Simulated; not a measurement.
Program: an electronic-structure code.

Input file:

```yaml
crystal:
  periodic: [false, false, false]
  atoms:
    - { symbol: In, position_ang: [-0.307686, -0.035726, -0.105916] }
    - { symbol: I, position_ang: [2.22374, 0.258233, 0.765487] }
    - { symbol: H, position_ang: [-1.012624, -1.544143, 0.312219] }
    - { symbol: H, position_ang: [-0.157686, 0.064274, -0.105916] }
basis:
  gaussian: { orbitals: def2-SVP }
hamiltonian:
  xc: pbe0
md:
  timestep: 0.5
  n_steps: 25
  ensemble: nvt_langevin
  temperature: 300.0
  initial_velocities: maxwell_boltzmann
  seed: 642187
  friction: 0.02
scf:
  lower_state_search: "off"
```

Launched with:

```bash
$ dft run input.yaml --threads 1 --pin off --max-ram 2048MiB --backend cpu --events-out ev --progress --plain --runs-dir out
```

What happens when this is run, and what is wrong with the input?

The last atom was typed 0.18 Å from the first. The program accepted the input, but its numbers aren't properties of this system. All steps were run.

```
md step     0: t =     0.00 fs  T =   225.0 K  F+E_penalty+E_count = -12200.65189789 eV  E_kin = 0.116334 eV  (13 SCF iters)
md step     1: t =     0.50 fs  T = 49684419.3 K  F+E_penalty+E_count = -13302.99226061 eV  E_kin = 25688.831947 eV  (39 SCF iters)
md step     2: t =     1.00 fs  T = 48711608.2 K  F+E_penalty+E_count = -13302.69031493 eV  E_kin = 25185.849717 eV  (22 SCF iters)
md step     3: t =     1.50 fs  T = 47735580.9 K  F+E_penalty+E_count = -13302.35656413 eV  E_kin = 24681.204555 eV  (22 SCF iters)
md step     4: t =     2.00 fs  T = 46808630.7 K  F+E_penalty+E_count = -13302.00058539 eV  E_kin = 24201.934197 eV  (22 SCF iters)
md step     5: t =     2.50 fs  T = 45883539.5 K  F+E_penalty+E_count = -13301.68414491 eV  E_kin = 23723.625068 eV  (22 SCF iters)
md step     6: t =     3.00 fs  T = 44973063.4 K  F+E_penalty+E_count = -13301.47016646 eV  E_kin = 23252.872504 eV  (23 SCF iters)
md step     7: t =     3.50 fs  T = 44080250.7 K  F+E_penalty+E_count = -13301.38645792 eV  E_kin = 22791.252617 eV  (23 SCF iters)
md step     8: t =     4.00 fs  T = 43193812.3 K  F+E_penalty+E_count = -13301.42202821 eV  E_kin = 22332.928546 eV  (23 SCF iters)
md step     9: t =     4.50 fs  T = 42340968.4 K  F+E_penalty+E_count = -13301.52779754 eV  E_kin = 21891.974108 eV  (22 SCF iters)
md step    10: t =     5.00 fs  T = 41494864.3 K  F+E_penalty+E_count = -13301.64385183 eV  E_kin = 21454.504452 eV  (24 SCF iters)
md step    11: t =     5.50 fs  T = 40685506.9 K  F+E_penalty+E_count = -13301.72236367 eV  E_kin = 21036.034337 eV  (24 SCF iters)
md step    12: t =     6.00 fs  T = 39880626.9 K  F+E_penalty+E_count = -13301.74454487 eV  E_kin = 20619.879149 eV  (24 SCF iters)
md step    13: t =     6.50 fs  T = 39095670.5 K  F+E_penalty+E_count = -13301.71144106 eV  E_kin = 20214.025302 eV  (25 SCF iters)
md step    14: t =     7.00 fs  T = 38314864.2 K  F+E_penalty+E_count = -13301.63461693 eV  E_kin = 19810.317228 eV  (26 SCF iters)
md step    15: t =     7.50 fs  T = 37558580.6 K  F+E_penalty+E_count = -13301.52772659 eV  E_kin = 19419.288366 eV  (26 SCF iters)
md step    16: t =     8.00 fs  T = 36807383.9 K  F+E_penalty+E_count = -13301.40172423 eV  E_kin = 19030.889629 eV  (25 SCF iters)
md step    17: t =     8.50 fs  T = 36082163.0 K  F+E_penalty+E_count = -13301.26610243 eV  E_kin = 18655.921417 eV  (28 SCF iters)
md step    18: t =     9.00 fs  T = 35359827.5 K  F+E_penalty+E_count = -13301.13062540 eV  E_kin = 18282.445084 eV  (33 SCF iters)
md step    19: t =     9.50 fs  T = 34669309.9 K  F+E_penalty+E_count = -13301.00046791 eV  E_kin = 17925.419856 eV  (33 SCF iters)
md step    20: t =    10.00 fs  T = 33969190.8 K  F+E_penalty+E_count = -13300.87671688 eV  E_kin = 17563.430282 eV  (34 SCF iters)
md step    21: t =    10.50 fs  T = 33298056.7 K  F+E_penalty+E_count = -13300.76077903 eV  E_kin = 17216.427098 eV  (33 SCF iters)
md step    22: t =    11.00 fs  T = 32632673.6 K  F+E_penalty+E_count = -13300.65307847 eV  E_kin = 16872.397440 eV  (33 SCF iters)
md step    23: t =    11.50 fs  T = 31984702.9 K  F+E_penalty+E_count = -13300.55297307 eV  E_kin = 16537.370641 eV  (33 SCF iters)
md step    24: t =    12.00 fs  T = 31360724.4 K  F+E_penalty+E_count = -13300.46182821 eV  E_kin = 16214.748789 eV  (33 SCF iters)
md step    25: t =    12.50 fs  T = 30734176.0 K  F+E_penalty+E_count = -13300.37990237 eV  E_kin = 15890.798253 eV  (29 SCF iters)
Total energy: -13300.37994637 eV, -488.7799477078 hartree
Atom 0 at    -2.106491    -1.227167    -0.105568 Å, force     0.500103    -1.203801     0.522121 eV/Å
Atom 1 at     2.230735     0.247506     0.750988 Å, force    -0.301709    -0.090755    -0.063236 eV/Å
Atom 2 at    -1.784183    -3.589068     0.719684 Å, force    -0.198369     1.294573    -0.458886 eV/Å
Atom 3 at   204.865582   137.197717     0.124568 Å, force    -0.000025    -0.000017     0.000000 eV/Å
Dipole moment:    -3.701201    -1.591560    -0.400878 e Å
```

The PBE0/def2-SVP dynamics run behind this (4 atoms in its input) took 52 s of wall time on one thread of Arm Neoverse V1, with a peak memory of 0.12 GiB. The host was shared, and the program was a development build.
